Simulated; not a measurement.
Born–Oppenheimer molecular dynamics of C2H7SSb (11 atoms, charge 0, multiplicity 1). It starts from a relaxed structure.

The calculation used an electronic-structure code, UKS PBE/def2-SVP.

- ensemble: NVE (velocity Verlet)
- time step: 0.5 fs
- steps asked: 150
- starting velocities drawn for: 3000 K
- seed: 591597

Frames 2.5 fs apart, positions in Å, forces in eV/Å.

Velocities at 5.0 fs (Å/ps):

```
C -4.86 -31.86 9.14
Sb 0.23 -2.62 1.03
C 6.83 14.15 5.93
S -6.12 14.21 -8.52
H -8.24 -61.17 19.51
H -1.66 2.85 -39.27
H 11.65 12.38 -6.50
H 62.48 38.10 5.08
H -9.71 18.02 -7.29
H 58.82 67.83 -39.07
H 30.25 -2.98 34.82
```

```xyz
11
Properties=species:S:1:pos:R:3:forces:R:3 time_fs=5.0 energy_less_start_eV=0.819 T=2302
C -1.079 1.092 -0.384 -1.63 3.71 2.16
Sb 0.426 -0.215 -1.030 0.55 -0.21 0.58
C 1.508 -0.092 0.924 0.20 -0.09 0.31
S -1.034 -2.098 -0.565 0.23 -1.26 -0.91
H -0.592 2.122 -0.180 0.16 -0.99 -0.22
H -1.635 1.032 0.704 0.92 -0.66 -2.55
H -1.760 1.472 -1.209 -0.07 -0.93 0.60
H 0.969 -0.175 1.938 0.14 0.54 -1.33
H 2.129 -1.019 0.904 0.36 0.45 -0.06
H 2.126 0.865 0.791 -0.42 -1.07 0.53
H -0.517 -2.864 -1.637 -0.45 0.50 0.90
11
Properties=species:S:1:pos:R:3:forces:R:3 time_fs=7.5 energy_less_start_eV=1.244 T=1938
C -1.096 1.022 -0.359 -0.76 2.98 -2.32
Sb 0.427 -0.222 -1.027 0.79 -0.10 0.75
C 1.527 -0.054 0.937 2.16 2.24 -2.43
S -1.049 -2.064 -0.587 -0.19 -1.11 -0.19
H -0.598 1.957 -0.136 1.21 1.05 0.11
H -1.625 1.013 0.556 -1.29 -1.30 1.48
H -1.729 1.471 -1.204 0.08 -1.10 0.72
H 1.117 -0.065 1.930 -1.08 0.44 0.83
H 2.122 -0.968 0.885 0.90 -0.22 -0.03
H 2.243 0.977 0.714 -1.66 -2.79 0.88
H -0.453 -2.861 -1.528 -0.15 -0.09 0.19
11
Properties=species:S:1:pos:R:3:forces:R:3 time_fs=10.0 energy_less_start_eV=1.211 T=1966
C -1.115 0.966 -0.344 1.06 2.71 -2.89
Sb 0.428 -0.228 -1.024 1.05 -0.05 0.77
C 1.557 -0.007 0.940 2.01 1.19 -2.33
S -1.065 -2.031 -0.609 -0.73 -0.86 0.42
H -0.539 1.845 -0.085 0.78 1.14 0.32
H -1.692 0.918 0.491 -2.20 -1.41 3.06
H -1.698 1.410 -1.161 -0.54 -0.34 -0.42
H 1.209 0.072 1.958 -0.99 0.18 0.63
H 2.164 -0.925 0.864 0.49 0.00 0.22
H 2.267 0.932 0.686 -1.20 -1.81 0.62
H -0.397 -2.863 -1.408 0.27 -0.76 -0.40
11
Properties=species:S:1:pos:R:3:forces:R:3 time_fs=12.5 energy_less_start_eV=1.286 T=1901
C -1.131 0.925 -0.340 -0.44 2.72 3.02
Sb 0.429 -0.235 -1.020 1.48 -0.05 0.61
C 1.595 0.046 0.932 -1.66 -3.42 0.89
S -1.082 -2.001 -0.630 -0.47 -1.55 0.10
H -0.442 1.792 -0.018 -1.16 -0.35 -0.02
H -1.863 0.746 0.575 1.53 -0.31 -1.54
H -1.699 1.328 -1.143 -1.04 0.48 -1.24
H 1.243 0.216 2.015 -0.22 -0.43 -1.43
H 2.233 -0.881 0.858 -0.25 0.36 0.54
H 2.236 0.800 0.689 2.32 2.97 -0.90
H -0.330 -2.906 -1.306 -0.10 -0.41 -0.02
11
Properties=species:S:1:pos:R:3:forces:R:3 time_fs=15.0 energy_less_start_eV=1.551 T=1674
C -1.148 0.896 -0.325 -1.74 2.37 2.44
Sb 0.432 -0.241 -1.017 1.83 0.12 0.42
C 1.627 0.084 0.927 -1.00 -2.07 0.67
S -1.099 -1.974 -0.652 0.13 -2.63 -0.25
H -0.408 1.727 0.048 -1.95 -0.44 -0.14
H -1.958 0.554 0.587 2.47 0.62 -2.28
H -1.753 1.268 -1.185 0.09 0.12 0.33
H 1.262 0.338 1.997 -0.02 -0.65 -1.52
H 2.291 -0.819 0.882 -0.39 0.01 0.65
H 2.320 0.815 0.647 1.41 2.14 -0.73
H -0.270 -2.971 -1.205 -0.81 0.40 0.41
11
Properties=species:S:1:pos:R:3:forces:R:3 time_fs=17.5 energy_less_start_eV=1.353 T=1844
C -1.175 0.880 -0.297 -2.21 1.01 -0.34
Sb 0.435 -0.248 -1.013 2.06 0.50 0.21
C 1.654 0.111 0.924 2.32 1.42 -2.49
S -1.117 -1.951 -0.674 0.20 -3.11 -0.08
H -0.482 1.641 0.110 -1.10 0.81 0.38
H -1.913 0.396 0.472 1.49 0.67 -0.96
H -1.804 1.218 -1.212 0.84 0.00 1.33
H 1.276 0.424 1.898 -0.54 -0.12 0.36
H 2.328 -0.758 0.944 -0.05 -0.46 0.56
H 2.481 0.951 0.565 -1.98 -1.44 0.68
H -0.256 -3.015 -1.083 -1.02 0.71 0.34
11
Properties=species:S:1:pos:R:3:forces:R:3 time_fs=20.0 energy_less_start_eV=1.420 T=1790
C -1.210 0.869 -0.272 0.53 1.35 -3.53
Sb 0.439 -0.255 -1.009 2.25 1.09 0.04
C 1.692 0.145 0.910 2.73 1.41 -3.20
S -1.134 -1.934 -0.696 -0.41 -2.78 0.35
H -0.620 1.605 0.196 0.04 1.89 1.10
H -1.794 0.264 0.313 -1.65 -1.70 2.31
H -1.812 1.170 -1.167 0.28 0.44 0.52
H 1.258 0.503 1.816 -0.83 0.29 1.17
H 2.360 -0.720 1.039 -0.08 -0.33 0.37
H 2.539 1.015 0.518 -2.31 -1.95 0.88
H -0.299 -3.021 -0.942 -0.56 0.29 -0.01
11
Properties=species:S:1:pos:R:3:forces:R:3 time_fs=22.5 energy_less_start_eV=0.962 T=2175
C -1.244 0.864 -0.261 1.74 0.23 0.88
Sb 0.445 -0.260 -1.005 2.41 1.61 -0.10
C 1.742 0.185 0.881 0.11 -0.17 -0.01
S -1.152 -1.922 -0.717 -1.26 -1.94 0.60
H -0.767 1.665 0.338 -0.72 0.05 0.04
H -1.744 0.056 0.261 -0.54 0.17 0.95
H -1.809 1.150 -1.098 -1.21 1.06 -1.47
H 1.198 0.592 1.789 0.22 -0.45 -0.67
H 2.386 -0.700 1.155 -0.51 0.37 -0.04
H 2.467 0.972 0.520 -0.48 -0.29 0.04
H -0.375 -3.011 -0.800 0.25 -0.64 -0.24
11
Properties=species:S:1:pos:R:3:forces:R:3 time_fs=25.0 energy_less_start_eV=1.626 T=1614
C -1.271 0.860 -0.247 0.27 -0.65 2.33
Sb 0.451 -0.265 -1.001 2.35 1.99 -0.14
C 1.792 0.222 0.853 -4.59 -4.52 3.33
S -1.172 -1.914 -0.738 -1.27 -2.01 0.54
H -0.952 1.731 0.482 -0.74 -1.50 -1.19
H -1.733 -0.142 0.272 0.34 2.97 -0.49
H -1.864 1.186 -1.099 -0.50 0.36 -0.28
H 1.149 0.657 1.729 0.81 -0.69 -1.28
H 2.383 -0.659 1.269 -0.49 0.71 -0.52
H 2.385 0.933 0.513 3.48 3.98 -2.08
H -0.439 -3.036 -0.672 0.32 -0.65 -0.22
11
Properties=species:S:1:pos:R:3:forces:R:3 time_fs=27.5 energy_less_start_eV=1.425 T=1780
C -1.296 0.854 -0.223 -1.28 0.06 0.53
Sb 0.459 -0.269 -0.997 2.13 2.16 -0.12
C 1.823 0.242 0.838 -1.20 0.12 -0.02
S -1.195 -1.910 -0.757 -0.65 -2.98 0.64
H -1.177 1.716 0.560 0.11 -1.33 -1.16
H -1.707 -0.176 0.259 -0.06 2.84 -0.49
H -1.948 1.242 -1.115 0.83 -0.69 1.38
H 1.141 0.686 1.601 0.09 0.01 -0.17
H 2.355 -0.581 1.354 0.29 0.03 -0.43
H 2.458 1.068 0.414 -0.03 -0.63 0.20
H -0.488 -3.093 -0.557 -0.23 0.41 -0.36
11
Properties=species:S:1:pos:R:3:forces:R:3 time_fs=30.0 energy_less_start_eV=1.801 T=1459
C -1.326 0.849 -0.196 -0.37 1.88 -1.90
Sb 0.468 -0.272 -0.993 1.71 2.15 -0.01
C 1.847 0.261 0.823 0.86 1.84 -2.68
S -1.219 -1.911 -0.775 -0.34 -3.26 0.81
H -1.396 1.628 0.576 0.88 0.33 0.23
H -1.688 -0.056 0.223 -1.40 -0.81 0.74
H -1.988 1.261 -1.060 0.85 -0.89 0.96
H 1.135 0.717 1.464 -1.06 0.97 1.10
H 2.343 -0.501 1.415 0.81 -0.55 -0.10
H 2.546 1.188 0.317 -1.52 -2.67 1.39
H -0.548 -3.128 -0.465 -0.42 0.99 -0.53
11
Properties=species:S:1:pos:R:3:forces:R:3 time_fs=32.5 energy_less_start_eV=1.917 T=1359
C -1.358 0.853 -0.178 1.81 1.92 -1.20
Sb 0.478 -0.274 -0.989 1.00 2.03 0.16
C 1.874 0.288 0.797 -0.26 1.48 -0.95
S -1.243 -1.919 -0.791 -0.43 -2.45 0.70
H -1.565 1.558 0.604 1.16 1.39 1.09
H -1.753 0.015 0.230 -1.94 -3.14 1.26
H -1.984 1.233 -0.957 -0.62 0.08 -1.43
H 1.081 0.796 1.381 0.25 0.15 0.27
H 2.374 -0.447 1.466 0.21 0.09 -0.53
H 2.550 1.159 0.296 -1.10 -2.07 1.07
H -0.632 -3.109 -0.403 -0.09 0.51 -0.44
```

Of the whole run (75 fs, mean temperature of the second half 1143 K): The conserved energy stayed within 1.3 meV per atom of its start (net change 0.74 meV per atom), so the integration is sound. A run of 0.075 ps of so small a system gives no equilibrium averages.

Time of the run: 14 min on 2 threads of Arm Neoverse N1, with other jobs on the host, peak memory 0.2 GiB.
